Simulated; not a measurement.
Relaxation of Al(Me)H (intended: SMILES [CH3][AlH]; bond Al1-H6 stretched by 0.5 A). Method: PBE-D3(BJ)/def2-TZVP, unrestricted.

Input:
```yaml
crystal:
  periodic: [false, false, false]
  atoms:
    - { symbol: Al, position_ang: [-0.2732, -1.3549, -0.1216] }
    - { symbol: C, position_ang: [0.4359, 0.4761, 0.2999] }
    - { symbol: H, position_ang: [0.2594, 0.7561, 1.3458] }
    - { symbol: H, position_ang: [-0.0088, 1.2683, -0.3173] }
    - { symbol: H, position_ang: [1.5217, 0.5259, 0.1431] }
    - { symbol: H, position_ang: [-1.9352, -1.6716, -1.3497] }
basis:
  gaussian: { orbitals: def2-TZVP }
hamiltonian:
  xc: pbe
  dispersion: d3bj
magnetization:
  spin_polarized: true
  initial_magnetization: 1
relax:
  f_tol: 0.004
  max_steps: 150
  escape_saddle: false
```

Output:

```
[...]
the calculation of the forces begins
reference -7692.87504102 eV, -282.7079433394 hartree; 12, 11 occupied and 80, 81 virtual orbitals, 615 factors
relax step   6: F+E_penalty+E_count = -7692.95366912 eV  Δ(F+E_penalty+E_count) = -2.810e-3 eV  max|allowed force component| = 8.152e-2 eV/Å  Δτ_max = 0.1089 Å  (28 SCF iters, accepted)
these checks for a lower state are left out or cut short: starts, cluster_reference, orbital_swaps, neighbouring_geometries, increment
integrals: 0.02 GiB planned
615 factors; their error is unknown
mean field: 0.24 GiB planned
mean field -7692.87569403 eV, -282.7079673372 hartree, gradient 5.9e-6 eV, S^2 0.751286; 0 other end points of the search recorded, 0 dependent functions left out
the calculation of the forces begins
reference -7692.87573382 eV, -282.7079687996 hartree; 12, 11 occupied and 80, 81 virtual orbitals, 615 factors
relax step   7: F+E_penalty+E_count = -7692.95437894 eV  Δ(F+E_penalty+E_count) = -7.098e-4 eV  max|allowed force component| = 1.535e-2 eV/Å  Δτ_max = 0.0092 Å  (31 SCF iters, accepted)
these checks for a lower state are left out or cut short: starts, cluster_reference, orbital_swaps, neighbouring_geometries, increment
integrals: 0.02 GiB planned
615 factors; their error is unknown
mean field: 0.24 GiB planned
mean field evaluation 64: about -7692.8908 eV, gradient 1.5e-1 eV
mean field -7692.87955620 eV, -282.7081092695 hartree, gradient 3.5e-5 eV, S^2 0.751289; 0 other end points of the search recorded, 0 dependent functions left out
the calculation of the forces begins
reference -7692.87959630 eV, -282.7081107428 hartree; 12, 11 occupied and 80, 81 virtual orbitals, 615 factors
relax step   8: F+E_penalty+E_count = -7692.95825215 eV  Δ(F+E_penalty+E_count) = -3.873e-3 eV  max|allowed force component| = 2.171e-2 eV/Å  Δτ_max = 0.1090 Å  (28 SCF iters, accepted)
these checks for a lower state are left out or cut short: starts, cluster_reference, orbital_swaps, neighbouring_geometries, increment
integrals: 0.02 GiB planned
615 factors; their error is unknown
mean field: 0.24 GiB planned
mean field -7692.85903235 eV, -282.7073550318 hartree, gradient 1.4e-5 eV, S^2 0.751446; 0 other end points of the search recorded, 0 dependent functions left out
the calculation of the forces begins
reference -7692.85907250 eV, -282.7073565073 hartree; 12, 11 occupied and 80, 81 virtual orbitals, 615 factors
relax step   9: F+E_penalty+E_count = -7692.93805739 eV  Δ(F+E_penalty+E_count) = +2.019e-2 eV  max|allowed force component| = 5.903e-1 eV/Å  Δτ_max = 0.1935 Å  (32 SCF iters, rejected (line search))
these checks for a lower state are left out or cut short: starts, cluster_reference, orbital_swaps, neighbouring_geometries, increment
integrals: 0.02 GiB planned
615 factors; their error is unknown
mean field: 0.24 GiB planned
mean field -7692.88211302 eV, -282.7082032308 hartree, gradient 2.1e-5 eV, S^2 0.751293; 0 other end points of the search recorded, 0 dependent functions left out
the calculation of the forces begins
reference -7692.88215356 eV, -282.7082047205 hartree; 12, 11 occupied and 80, 81 virtual orbitals, 615 factors
relax step  10: F+E_penalty+E_count = -7692.96090803 eV  Δ(F+E_penalty+E_count) = -2.656e-3 eV  max|allowed force component| = 9.499e-3 eV/Å  Δτ_max = 0.0834 Å  (28 SCF iters, accepted)
these checks for a lower state are left out or cut short: starts, cluster_reference, orbital_swaps, neighbouring_geometries, increment
integrals: 0.02 GiB planned
615 factors; their error is unknown
mean field: 0.24 GiB planned
mean field -7692.88153946 eV, -282.7081821529 hartree, gradient 2.7e-5 eV, S^2 0.751335; 0 other end points of the search recorded, 0 dependent functions left out
the calculation of the forces begins
reference -7692.88157983 eV, -282.7081836362 hartree; 12, 11 occupied and 80, 81 virtual orbitals, 615 factors
relax step  11: F+E_penalty+E_count = -7692.96044471 eV  Δ(F+E_penalty+E_count) = +4.633e-4 eV  max|allowed force component| = 1.729e-1 eV/Å  Δτ_max = 0.0975 Å  (28 SCF iters, rejected (line search))
these checks for a lower state are left out or cut short: starts, cluster_reference, orbital_swaps, neighbouring_geometries, increment
integrals: 0.02 GiB planned
615 factors; their error is unknown
mean field: 0.24 GiB planned
mean field evaluation 96: about -7692.8825 eV, gradient 1.4e-3 eV
mean field -7692.88248489 eV, -282.7082168967 hartree, gradient 1.5e-5 eV, S^2 0.751303; 0 other end points of the search recorded, 0 dependent functions left out
the calculation of the forces begins
reference -7692.88252540 eV, -282.7082183854 hartree; 12, 11 occupied and 80, 81 virtual orbitals, 615 factors
relax step  12: F+E_penalty+E_count = -7692.96142009 eV  Δ(F+E_penalty+E_count) = -5.121e-4 eV  max|allowed force component| = 3.513e-2 eV/Å  Δτ_max = 0.0488 Å  (30 SCF iters, accepted)
these checks for a lower state are left out or cut short: starts, cluster_reference, orbital_swaps, neighbouring_geometries, increment
integrals: 0.02 GiB planned
615 factors; their error is unknown
mean field: 0.24 GiB planned
mean field -7692.88281028 eV, -282.7082288546 hartree, gradient 1.5e-5 eV, S^2 0.751308; 0 other end points of the search recorded, 0 dependent functions left out
the calculation of the forces begins
reference -7692.88285076 eV, -282.7082303423 hartree; 12, 11 occupied and 80, 81 virtual orbitals, 615 factors
relax step  13: F+E_penalty+E_count = -7692.96165085 eV  Δ(F+E_penalty+E_count) = -2.308e-4 eV  max|allowed force component| = 6.688e-2 eV/Å  Δτ_max = 0.0442 Å  (29 SCF iters, accepted)
these checks for a lower state are left out or cut short: starts, cluster_reference, orbital_swaps, neighbouring_geometries, increment
integrals: 0.02 GiB planned
615 factors; their error is unknown
mean field: 0.24 GiB planned
mean field -7692.88346079 eV, -282.7082527604 hartree, gradient 8.8e-6 eV, S^2 0.751296; 0 other end points of the search recorded, 0 dependent functions left out
the calculation of the forces begins
reference -7692.88350122 eV, -282.7082542462 hartree; 12, 11 occupied and 80, 81 virtual orbitals, 615 factors
relax step  14: F+E_penalty+E_count = -7692.96231436 eV  Δ(F+E_penalty+E_count) = -6.635e-4 eV  max|allowed force component| = 4.467e-3 eV/Å  Δτ_max = 0.0158 Å  (29 SCF iters, accepted)
these checks for a lower state are left out or cut short: starts, cluster_reference, orbital_swaps, neighbouring_geometries, increment
integrals: 0.02 GiB planned
615 factors; their error is unknown
mean field: 0.24 GiB planned
mean field -7692.88348028 eV, -282.7082534767 hartree, gradient 2.2e-5 eV, S^2 0.751296; 0 other end points of the search recorded, 0 dependent functions left out
the calculation of the forces begins
reference -7692.88352068 eV, -282.7082549614 hartree; 12, 11 occupied and 80, 81 virtual orbitals, 615 factors
relax step  15: F+E_penalty+E_count = -7692.96233385 eV  Δ(F+E_penalty+E_count) = -1.949e-5 eV  max|allowed force component| = 1.814e-3 eV/Å  Δτ_max = 0.0066 Å  (24 SCF iters, accepted)
these checks for a lower state are left out or cut short: starts, cluster_reference, orbital_swaps, neighbouring_geometries, increment
integrals: 0.02 GiB planned
615 factors; their error is unknown
mean field: 0.24 GiB planned
mean field -7692.88348421 eV, -282.7082536209 hartree, gradient 5.9e-6 eV, S^2 0.751296; 0 other end points of the search recorded, 0 dependent functions left out
the calculation of the forces begins
reference -7692.88352457 eV, -282.7082551042 hartree; 12, 11 occupied and 80, 81 virtual orbitals, 615 factors
relax step  16: F+E_penalty+E_count = -7692.96234124 eV  Δ(F+E_penalty+E_count) = -7.392e-6 eV  max|allowed force component| = 3.195e-3 eV/Å  Δτ_max = 0.0068 Å  (30 SCF iters, accepted)
integrals: 0.02 GiB planned
615 factors; their error is unknown
mean field: 0.24 GiB planned
mean field evaluation 128: about -7682.4585 eV, gradient 4.6e1 eV
mean field -7692.88348421 eV, -282.7082536209 hartree, gradient 1.3e-5 eV, S^2 0.751296; 1 other end points of the search recorded, 0 dependent functions left out
the calculation of the forces begins
reference -7692.88352457 eV, -282.7082551042 hartree; 12, 11 occupied and 80, 81 virtual orbitals, 615 factors
Total energy: -7692.96238160 eV, -282.7111530468 hartree
Atom 0 at    -0.195849    -1.291784    -0.543454 Å, force    -0.002686    -0.000573    -0.000644 eV/Å
Atom 1 at     0.427583     0.426896     0.211579 Å, force     0.001223     0.003195     0.001598 eV/Å
Atom 2 at    -0.046735     0.582746     1.195531 Å, force    -0.000100    -0.000857    -0.000422 eV/Å
Atom 3 at     0.093364     1.251291    -0.441151 Å, force     0.000081    -0.000945    -0.000373 eV/Å
Atom 4 at     1.515593     0.501413     0.335324 Å, force     0.000118    -0.000246    -0.000154 eV/Å
Atom 5 at    -1.794157    -1.470663    -0.757628 Å, force     0.001364    -0.000575    -0.000005 eV/Å
Dipole moment:     0.102785     0.095142     0.047845 e Å
```

Vibrations at the relaxed geometry, end of the output:

```
mean field -7692.88348361 eV, -282.7082535989 hartree, gradient 2.3e-6 eV, S^2 0.751297; 0 other end points of the search recorded, 0 dependent functions left out
the calculation of the forces begins
reference -7692.88352279 eV, -282.7082550388 hartree; 12, 11 occupied and 80, 81 virtual orbitals, 615 factors
Total energy: -7692.96237778 eV, -282.7111529063 hartree
Atom 0 at    -0.195849    -1.291784    -0.543454 Å, force    -0.002690    -0.000574    -0.000646 eV/Å
Atom 1 at     0.427583     0.426896     0.211579 Å, force     0.001188     0.003233     0.001610 eV/Å
Atom 2 at    -0.046735     0.582746     1.195531 Å, force    -0.000114    -0.000861    -0.000432 eV/Å
Atom 3 at     0.093364     1.251291    -0.441151 Å, force     0.000080    -0.000945    -0.000366 eV/Å
Atom 4 at     1.515593     0.501413     0.335324 Å, force     0.000154    -0.000277    -0.000167 eV/Å
Atom 5 at    -1.794157    -1.470663    -0.757628 Å, force     0.001382    -0.000576     0.000001 eV/Å
Dipole moment:     0.102789     0.095142     0.047848 e Å
Vibrations: 113.75 439.31 510.40 596.80 731.94 1146.43 1381.52 1395.32 1748.35 2948.64 3019.81 3064.84 cm⁻¹, zero-point energy 1.059885 eV
```

Outcome: the intended bonds are there; minimum. <S²> = 0.75. Bonds are judged by distance (1.2 times the sum of covalent radii, 1.32 for bridging hydrogen, 1.5 where pieces are held stiffly; atoms across a flat four-ring of two O, N, S or halogen bridges, and doubly bridged s-block atoms, are not joined).
